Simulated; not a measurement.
The palladium ion Pd2+, 44 electrons, occupied as [Ar] 3d10 4s1 4p6 4d8 5d1 (not the ground configuration). All-electron calculation, Dirac Kohn-Sham, XLYP, spin-unpolarised, spherical densities, finite nucleus; open shells are shared between the two j in proportion to 2j + 1; Fermi nuclear charge, rms radius 4.5318 fm. Program: a radial shooting solver on a logarithmic mesh with Libxc functionals.

Normalised radial functions P(r) = r R(r) (large component), r in bohr:

| r | 4s1/2 |
|---|---|
| 0.001089 | 0.0482 |
| 0.001476 | 0.0629 |
| 0.001984 | 0.0811 |
| 0.002689 | 0.1043 |
| 0.003615 | 0.1316 |
| 0.004899 | 0.1642 |
| 0.006587 | 0.1987 |
| 0.008927 | 0.2332 |
| 0.012 | 0.2588 |
| 0.01627 | 0.2649 |
| 0.02187 | 0.2351 |
| 0.02964 | 0.1499 |
| 0.03985 | 0.0037 |
| 0.054 | -0.1955 |
| 0.0726 | -0.3767 |
| 0.0984 | -0.4348 |
| 0.1323 | -0.2544 |
| 0.1793 | 0.1707 |
| 0.2411 | 0.5860 |
| 0.3267 | 0.6163 |
| 0.4392 | 0.0709 |
| 0.5953 | -0.7523 |
| 0.8068 | -1.2039 |
| 1.085 | -1.0149 |
| 1.47 | -0.5175 |
| 1.976 | -0.1638 |
| 2.679 | -0.0277 |
| 3.601 | -0.0023 |
| 4.881 | -0.0001 |
| 6.562 | 0.0000 |
| 8.893 | 0.0000 |
| 11.96 | 0.0000 |

4s1/2: eigenvalue -120.94 eV, 3 radial nodes at r = 0.0401, 0.161, 0.451 bohr, <r> = 0.933 bohr, 90 % of the charge inside 1.35 bohr.

Cost: the run behind this took 0.17 s of wall time on one thread (processor not recorded).
